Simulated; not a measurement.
The numbers below are computed, except where a source is named.
Kinetic energies: the exact non-interacting value of the Kohn-Sham orbitals and orbital-free approximations, as 100 (|E| - |E exact|)/|E exact|, negative where the magnitude is too small. Species: F2+ [He] 2s2 2p3; Mg11+ 1s1; Mg [Ne] 3s2; Db5+ [Rn] 5f14; Rf2+ [Rn] 5f14 7s2. Code: a radial shooting solver on a logarithmic mesh with Libxc functionals. Model: non-relativistic Kohn-Sham, exchange-only PBE, spin-polarised, spherical densities, point nucleus. Every spin shell is full or empty, so the densities are truly spherical. Functionals are evaluated on that one density, not self-consistently.

functional,F2+,Mg11+,Mg,Db5+,Rf2+
exact (hartree),97.5313,71.9221,199.547,35119.4,34334.1
Thomas-Fermi,-8.76,-8.28,-7.94,-4.22,-4.23
von Weizsacker,-23.09,0.00,-33.74,-67.70,-67.60
TF + vW,+68.15,+91.72,+58.31,+28.08,+28.17
TF + vW/9,-0.22,+2.83,-0.58,-0.63,-0.63
LC94,+0.13,+2.32,+0.06,+0.04,+0.04
APBEK,+0.21,+2.16,+0.20,+0.06,+0.06
revAPBEK,+0.79,+3.05,+0.62,+0.18,+0.18
Perdew 92,-0.20,+2.85,-0.57,-0.62,-0.62
Thakkar,+0.14,+2.51,-0.05,-0.84,-0.84
Pearson,-2.86,-2.26,-2.01,-0.75,-0.76
LKT,+42.20,+62.71,+34.07,+14.38,+14.43
PG1,+35.54,+55.40,+27.82,+11.18,+11.22
DePristo-Kress,-0.55,+3.02,-0.13,-0.19,-0.19
Ernzerhof,+1.13,+6.78,+0.17,-0.45,-0.45

Time and hardware: 5 timed runs behind this needed 0.05 to 0.36 s of wall time each (median 0.13 s), on one thread (processor not recorded).
